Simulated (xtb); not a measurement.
xtb input (GFN2-xTB):

```bash
xtb mol.xyz --gfn 2 --ohess tight --chrg 1 --uhf 5
```
mol.xyz:
```
4

Fe     0.02852668     0.00687089     0.51824175
O      0.00488895    -0.01584581     2.16755989
H      0.38934443    -0.02298454    -1.30034090
H     -0.40423879     0.00149208    -1.29658778
```

End of the output (sextet FeO⁺ with a bound H₂; during the GFN2-xTB optimisation the H₂ moves from side-on, opposite the O, to end-on, roughly at right angles to the Fe–O bond, and the values below are for that final structure):

```
   ------------------------------------------------------------------------
       1    213.76    -0.59967 ( 99.70%)    -0.62542 (  0.30%)    -0.59974
   ------------------------------------------------------------------------

   temp. (K)  partition function   enthalpy   heat capacity  entropy
                                   cal/mol     cal/K/mol   cal/K/mol   J/K/mol
 298.15  VIB   2.47                  934.579      6.742      4.928
         ROT  0.111E+05              888.752      2.981     21.491
         INT  0.274E+05             1823.332      9.722     26.419
         TR   0.614E+27             1481.254      4.968     38.797
         TOT                        3304.5856    14.6906    65.2164   272.8655
Note: The following floating-point exceptions are signalling: IEEE_UNDERFLOW_FLAG IEEE_DENORMAL
normal termination of xtb

       T/K    H(0)-H(T)+PV         H(T)/Eh          T*S/Eh         G(T)/Eh
   ------------------------------------------------------------------------
    298.15    0.526619E-02    0.170998E-01    0.309864E-01   -0.138866E-01
   ------------------------------------------------------------------------

         :::::::::::::::::::::::::::::::::::::::::::::::::::::
         ::                  THERMODYNAMIC                  ::
         :::::::::::::::::::::::::::::::::::::::::::::::::::::
         :: total free energy          -7.572793313779 Eh   ::
         ::.................................................::
         :: total energy               -7.558906694916 Eh   ::
         :: zero point energy           0.011833609011 Eh   ::
         :: G(RRHO) w/o ZPVE           -0.025720227874 Eh   ::
         :: G(RRHO) contrib.           -0.013886618863 Eh   ::
         :::::::::::::::::::::::::::::::::::::::::::::::::::::

optimized geometry written to: xtbopt.xyz

           -------------------------------------------------
          | TOTAL ENERGY               -7.558906694916 Eh   |
          | TOTAL ENTHALPY             -7.541806893595 Eh   |
          | TOTAL FREE ENERGY          -7.572793313779 Eh   |
          | GRADIENT NORM               0.000066102193 Eh/α |
          | HOMO-LUMO GAP               6.871741003759 eV   |
           -------------------------------------------------

------------------------------------------------------------------------
------------------------------------------------------------------------
 total:
 SCF:
 ANC optimizer:
 analytical hessian:
```
